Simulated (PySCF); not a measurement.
Isomers of C2H9NSi2, mass 103.027 u with the commonest isotopes. Method: PBE0-D3(BJ)/def2-SVP geometry optimisation, gas phase in PySCF. One conformer each, none proved a minimum here; rigid rotors.

Problem. Order these by radius of gyration √(Σ m r²/M), smallest first.
A. `[CH2:1]1[CH2:2][SiH2:3][NH:4][SiH2:5]1` with Si5–C1–C2–Si3 -36°, C1–C2–Si3–N4 28°, C2–Si3–N4–Si5 -9°, Si3–N4–Si5–C1 -9°
B. `[CH2:1]=[N:2][SiH2:3][CH2:4][SiH3:5]` with C1–N2–Si3–C4 124°, N2–Si3–C4–Si5 40°
C. `[NH2:1][SiH2:2]/[CH:3]=[CH:4]/[SiH3:5]` with H–N1–Si2–C3 149° and -69°, N1–Si2–C3–C4 -14°

Solution. A (1.610 Å), B (1.909 Å), C (2.195 Å).

Problem. Order these by rotational constant C, smallest first.
A. `[CH2:1]=[N:2][SiH2:3][CH2:4][SiH3:5]` with C1–N2–Si3–C4 124°, N2–Si3–C4–Si5 40°
B. `[NH2:1][SiH2:2]/[CH:3]=[CH:4]/[SiH3:5]` with H–N1–Si2–C3 149° and -69°, N1–Si2–C3–C4 -14°
C. `[CH2:1]1[CH2:2][SiH2:3][NH:4][SiH2:5]1` with Si5–C1–C2–Si3 -36°, C1–C2–Si3–N4 28°, C2–Si3–N4–Si5 -9°, Si3–N4–Si5–C1 -9°

Solution. B (1033 MHz), A (1404 MHz), C (1978 MHz).

Problem. Order these by rotational constant B, largest first.
A. `[CH2:1]=[N:2][SiH2:3][CH2:4][SiH3:5]` with C1–N2–Si3–C4 124°, N2–Si3–C4–Si5 40°
B. `[CH2:1]1[CH2:2][SiH2:3][NH:4][SiH2:5]1` with Si5–C1–C2–Si3 -36°, C1–C2–Si3–N4 28°, C2–Si3–N4–Si5 -9°, Si3–N4–Si5–C1 -9°
C. `[NH2:1][SiH2:2]/[CH:3]=[CH:4]/[SiH3:5]` with H–N1–Si2–C3 149° and -69°, N1–Si2–C3–C4 -14°

Solution. B (2954 MHz), A (1740 MHz), C (1134 MHz).

```json
{"SMILES": "C1C[SiH2]N[SiH2]1", "point group": "C2", "Ia (u·Å²)": "107.17", "Ib (u·Å²)": "171.08", "Ic (u·Å²)": "255.55", "κ": "-0.29", "μa (D)": "0.00", "μb (D)": "0.06", "μc (D)": "0.00"}
{"SMILES": "N[SiH2]/C=C/[SiH3]", "point group": "–", "Ia (u·Å²)": "57.91", "Ib (u·Å²)": "445.78", "Ic (u·Å²)": "489.18", "κ": "-0.97", "μa (D)": "1.25", "μb (D)": "0.99", "μc (D)": "0.46"}
{"SMILES": "C=N[SiH2]C[SiH3]", "point group": "C1", "Ia (u·Å²)": "100.77", "Ib (u·Å²)": "290.50", "Ic (u·Å²)": "359.98", "κ": "-0.81", "μa (D)": "1.13", "μb (D)": "0.68", "μc (D)": "1.20"}
```

Run times: 3 timed runs behind this (PBE0-D3(BJ)/def2-SVP geometry optimisation; inputs of 14 atoms) took 32 to 62 s of wall time each, on one thread (processor not recorded).
